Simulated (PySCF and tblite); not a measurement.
The numbers below are computed, except where a source is named.
C6H6O2, numbered as in [CH3:1][C:2](=[O:3])[c:4]1[cH:5][cH:6][o:7][cH:8]1.

Level: B3LYP-D3(BJ)/pcSseg-1 (IEF-PCM, chloroform)//GFN2-xTB, thermal terms from GFN2-xTB, symmetry numbers and mirror pairs counted. Conformers within 2.5 kcal/mol (GFN2-xTB free energy) were kept, 6 at most. GIAO shieldings: B3LYP/pcSseg-1 (IEF-PCM, chloroform). Shifts are against TMS (¹H), TMS (¹³C) at the same level. Run with PySCF (density fitting) and tblite.

Torsions listed: O3–C2–C4–C5.

| conformer | shape | symmetry | E(GFN2) kcal/mol | E(DFT) kcal/mol |
| --- | --- | --- | --- | --- |
| 1 | 0° | Cs | 0.73 | 0.00 |
| 2 | 180° | Cs | 0.00 | 0.48 |

Problem. How much do the weights at 298.15 K and the averaged shift of H5 depend on how the conformers are weighted?

Solution. 
```
                                                              weighting  1 (%)  2 (%)  δ (ppm)  rms dipole (D)
DFT energy with thermal terms, symmetry and mirror images (full scheme)     72     28     7.15            3.57
                             DFT energy with symmetry and mirror images     69     31     7.14            3.58
                                                        bare DFT energy     69     31     7.14            3.58
                        GFN2-xTB energy with symmetry and mirror images     23     77     7.07            3.81
                                                   GFN2-xTB free energy     25     75     7.07            3.80
                                                leading conformer alone    100      0     7.19            3.43
                                                          equal weights     50     50     7.11            3.68
```

The largest departure from the full scheme, 0.08 ppm, comes with: GFN2-xTB energy with symmetry and mirror images.


Conformer gaps in pcSseg-1 on xTB geometries can be 2 kcal/mol off for S=O, P=O and other polar bonds.

Run time: the run behind this (14 atoms in its input) took 42 s of wall time on one thread of Arm Neoverse V1. The host was shared, so the time is rough.
